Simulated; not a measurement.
Program: an electronic-structure code.

Input file:

```yaml
crystal:
  periodic: [false, false, false]
  atoms:
    - { symbol: Al, position_ang: [-0.6761, 0.6198, -1.0958] }
    - { symbol: "N", position_ang: [1.5187, 0.5631, -0.6595] }
    - { symbol: Cl, position_ang: [-0.9406, -0.389, -2.8377] }
    - { symbol: Cl, position_ang: [-1.5358, 2.3994, -0.623] }
    - { symbol: H, position_ang: [0.653, -0.0972, 0.1264] }
    - { symbol: Si, position_ang: [-0.7036, -0.846, 1.1849] }
    - { symbol: H, position_ang: [2.152, -0.0776, -1.1228] }
    - { symbol: H, position_ang: [2.0644, 1.2381, -0.1381] }
    - { symbol: H, position_ang: [-0.571, -0.0055, 2.3876] }
    - { symbol: H, position_ang: [-2.0733, -1.3703, 1.2744] }
    - { symbol: H, position_ang: [0.1122, -2.0347, 1.5036] }
magnetization:
  spin_polarized: true
basis:
  gaussian: { orbitals: "6-31G" }
hamiltonian:
  xc: r2scan
  dispersion: d4
md:
  timestep: 0.5
  n_steps: 25
  ensemble: nvt_langevin
  temperature: 1000.0
  initial_velocities: maxwell_boltzmann
  seed: 123384
  temperature_schedule: [{ n_steps: 500, end_temperature: 100.0 }]
```

Launched with:

```bash
$ dft run input.yaml --threads 2 --pin off --max-ram 3072MiB --backend cpu --events-out ev --progress --plain --runs-dir out
```

**Question.** What happens when this is run?

**Answer.** The input was rejected before any iteration.

```
Error: invalid value for `md.temperature_schedule`: takes 500 steps (the sum of its n_steps), more than the run's md.n_steps: 25 — raise that, or shorten the schedule
```

Time and hardware: the r2SCAN-D4/6-31G dynamics run behind this (11 atoms in its input) lasted 0.04 s of wall time on 2 threads of Arm Neoverse N1. The host was shared, and the program was a development build.
